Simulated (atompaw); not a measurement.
## Pseudopotential generation for thorium: PAW (atompaw), PBE, scalar-relativistic.

| Property | Result |
| --- | --- |
| Element | thorium |
| Generator | atompaw 4.2.0.5 |
| Type | PAW |
| Functional | PBE |
| Relativity | scalar-relativistic |
| Frozen core | [Xe] 4f14 5d10 |
| Valence charge | 12 |
| Reference configuration | 5f0 6s2 6p6 6d2 7s1 7p0 (charge +1) |
| Partial waves | 6s (bound): rc 2.80 bohr; 7s (bound): rc 2.25 bohr; 6p (bound): rc 2.25 bohr; 7p (bound, empty): rc 2.55 bohr; 6d (bound): rc 2.95 bohr; 6d channel at 1.2 Ry: rc 2.95 bohr; 5f (bound, empty): rc 2.95 bohr; 5f channel at -0.1 Ry: rc 1.40 bohr |
| Local potential | troulliermartins scheme with l = 4 at 0 Ry, radius 2.55 bohr |
| Core correction | smooth core density matched at 2.00 bohr |
| Augmentation charge | sinc compensation charge, radius 2.70 bohr; PAW radius 2.95 bohr; waves and projectors: custom rrkj gramschmidtortho |

All-electron outer shells of the reference configuration (PBE, scalar-relativistic, ld1.x):

```csv
shell,level (eV),outermost node (bohr),outermost maximum (bohr)
5p,-196.61,0.42,0.73
5d,-96.93,0.44,0.83
6s,-51.90,0.81,1.42
6p,-29.33,0.93,1.67
5f,-9.78,0.46,1.15
7s,-9.46,1.81,3.40
6d,-8.65,1.12,2.37
7p,-5.49,2.24,4.43
```

Task: Does the generator finish with these settings?

Result: No. atompaw 4.2.0.5 stopped with "atompaw: The overlap operator has at least one negative eigenvalue!": the overlap operator built from these waves and projectors is not positive definite.

Timing: the atompaw run behind this lasted 9.3 s of wall time on one thread (processor not recorded).
